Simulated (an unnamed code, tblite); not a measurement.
Removing and adding an electron: ZrMeF3 (CH3F3Zr). Total charge 0; singlet. Geometry: PBE0-D4/def2-SVP. The unnamed code, gas phase; energy differences of separate SCF runs; the oxidised species was run as a doublet alone; the reduced species was run as a doublet alone.

```xyz
8

Zr   -0.4181    0.1868    0.9468
C     0.4563   -0.2039   -1.0335
H     0.9647   -1.1843   -1.0576
H     1.2002    0.5682   -1.2997
H    -0.3210   -0.2078   -1.8184
F    -1.1912    1.9201    0.8482
F     1.0209    0.0972    2.1848
F    -1.7119   -1.1762    1.2294
```

In the def2 sets Zr takes a core potential; there is no spin–orbit coupling. The xTB rows come from tblite. HOMO above LUMO, or a gap near zero within one spin, warns that the state may not be the lowest or that an electron is smeared out.

Task: Estimate orbital energies and vertical ionisation energies and electron affinities at: GFN1-xTB; GFN2-xTB; PBE-D4/def2-TZVP; PBE-D4/def2-TZVPD; r2SCAN-D4/def2-TZVP; r2SCAN-D4/def2-TZVPD; PBE0-D4/def2-TZVP; PBE0-D4/def2-TZVPD.

Result: 
```tsv
level	−HOMO (eV)	vertical IE (eV)	−LUMO (eV)	vertical EA (eV)	HOMO–LUMO gap (eV)	IE − EA (eV)	remarks
GFN1-xTB	11.82	15.23	9.35	6.01	2.47	9.22	–
GFN2-xTB	11.32	14.94	7.89	4.63	3.44	10.31	–
PBE-D4/def2-TZVP	7.05	10.53	2.19	–	4.86	–	–
PBE-D4/def2-TZVPD	7.05	–	2.20	-0.43	4.85	–	HOMO above zero (-1 doublet), gap within one spin near zero (-1 doublet)
r2SCAN-D4/def2-TZVP	7.34	10.48	1.98	–	5.36	–	–
r2SCAN-D4/def2-TZVPD	7.32	–	1.96	-0.61	5.36	–	HOMO above zero (-1 doublet)
PBE0-D4/def2-TZVP	8.42	10.68	1.27	–	7.16	–	–
PBE0-D4/def2-TZVPD	8.41	–	1.26	-0.57	7.15	–	HOMO above zero (-1 doublet)
```

   A HOMO above zero means that the electron is unbound at that level or that self-interaction error raises the level; the energy of removing that electron tells which. Raw xTB energy differences between charge states are shifted by several eV; the methods need an empirical correction for them. A negative affinity means that the extra electron isn't bound; its size then hangs on the basis.

Timing (inputs of 8 atoms), wall time on Arm Neoverse V2: PBE0-D4/def2-TZVP single point in the unnamed code (2 runs), 1.7 to 3.4 s each on 4 threads; PBE-D4/def2-TZVPD single point in the unnamed code (2 runs), 1.9 to 25 s each on 4 threads; PBE0-D4/def2-TZVPD single point in the unnamed code (2 runs), 2.5 to 42 s each on 4 threads. The times give a sense of scale, and aren't a controlled comparison. The hosts were shared, and the unnamed code was a development build.
